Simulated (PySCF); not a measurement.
C5H8Si. Atoms are numbered in the order given.

```xyz
14

C      1.8292     1.7898     0.4252
C      1.4434     0.6434     0.4482
C      0.9531    -0.7228     0.4774
C      0.5589    -1.4148    -0.8013
C     -0.5121    -1.0026     0.1761
Si    -1.6909     0.4005    -0.2241
H      2.1750     2.8082     0.4038
H      1.4147    -1.3475     1.2494
H      0.8009    -2.4777    -0.8905
H      0.6597    -0.8437    -1.7293
H     -0.9431    -1.8149     0.7727
H     -1.1312     1.2409    -1.3200
H     -1.9463     1.2473     0.9772
H     -2.9912    -0.1781    -0.6791
```
Charge 0, spin multiplicity 1.

The structure is a stationary point at ωB97X-D3(BJ)/def2-SVP. The structure was generated by enumeration; whether it is a known compound was not checked.

Level of theory: PBE/def2-TZVP (PySCF).

ESP charges are fitted to the potential on shells at 1.4 to 2.0 van der Waals radii. Atomic charges (e):

```
atom  ESP fit  meta-Löwdin         IAO  Löwdin  Mulliken
----  -------  -----------  ----------  ------  --------
C1      -0.46        -0.23  (withheld)   -0.10     -0.14
C2       0.06        -0.04       -0.03   -0.10     -0.03
C3      -0.08        -0.10       -0.14   -0.21     -0.16
C4      -0.34        -0.22       -0.27   -0.19     -0.21
C5      -0.10        -0.32  (withheld)   -0.31     -0.14
Si6      0.07         0.44        0.57    0.27      0.13
H7       0.30         0.17  (withheld)    0.13      0.16
H8       0.14         0.14        0.17    0.16      0.12
H9       0.15         0.13  (withheld)    0.14      0.12
H10      0.18         0.13  (withheld)    0.14      0.13
H11      0.13         0.13  (withheld)    0.15      0.11
H12      0.00        -0.08       -0.10   -0.02     -0.02
H13     -0.02        -0.08       -0.11   -0.03     -0.02
H14     -0.04        -0.08       -0.11   -0.03     -0.03
```

Question: Complete the blanks. (The exact figures need the calculation; the answer reports its results.)

Answer: 
- C1, IAO: -0.25
- C5, IAO: -0.41
- H7, IAO: 0.20
- H9, IAO: 0.16
- H10, IAO: 0.16
- H11, IAO: 0.16

Computed Mayer and Wiberg (Löwdin basis) orders of the bonds:
```tsv
bond	Mayer	Wiberg
C1–C2	2.61	2.92
C2–C3	1.25	1.27
C3–C4	0.92	1.19
C3–C5	0.89	1.14
C4–C5	0.97	1.24
C5–Si6	1.01	1.13
C1–H7	1.00	0.92
C3–H8	0.96	0.79
C4–H9	0.94	0.86
C4–H10	0.96	0.86
C5–H11	0.92	0.81
Si6–H12	0.94	0.94
Si6–H13	0.95	0.95
Si6–H14	0.95	0.95
```
